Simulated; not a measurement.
Be(vinyl)2 (C₄H₆Be), relaxed as a singlet with RKS PBE0-D4/def2-SVP, starting from the GFN2-xTB geometry. Force threshold 0.02 eV/Å.

Start:

Cartesian coordinates in Å:
```
Be -0.231 0.090 -0.246
C -0.478 1.596 0.516
C 0.502 2.440 0.840
H -1.466 1.969 0.795
H 1.540 2.224 0.633
H 0.326 3.393 1.327
C -0.002 -1.407 -1.029
C -0.116 -2.592 -0.428
H 0.259 -1.494 -2.086
H -0.369 -2.685 0.618
H 0.036 -3.535 -0.942
```

Estimate the energy that the relaxation releases and the steps that it takes.

6.1 kJ/mol, in 15 steps; 51 s on 2 threads of Arm Neoverse N1 on a shared host. The force fell under the threshold at step 6, but the optimiser went on. No frequencies were taken in this run, so the end may be a saddle point.

Does the start keep its bonding and symmetry?

By distances, no bond broke or formed. The bond that changes most is Be1–C7, from 1.71 to 1.67 Å (atoms count from 1). Point group C2 at the start, C2 at the end, both within 0.05 Å.

Predict the relaxed structure.


```tsv
atom	x (Å)	y (Å)	z (Å)
Be1	-0.3166	0.1242	-0.3387
C2	-0.5226	1.5976	0.4254
C3	0.5103	2.3248	0.8897
H4	-1.5162	2.0449	0.5860
H5	1.5519	1.9916	0.7930
H6	0.3819	3.2929	1.3923
C7	-0.0814	-1.3607	-1.0715
C8	-0.0315	-2.5126	-0.3774
H9	0.0446	-1.4676	-2.1605
H10	-0.1431	-2.5443	0.7143
H11	0.1227	-3.4907	-0.8525
```
Bond lengths: 2 × Be–C 1.67 Å; 2 × C–C 1.35 Å; 6 × C–H 1.10 Å.
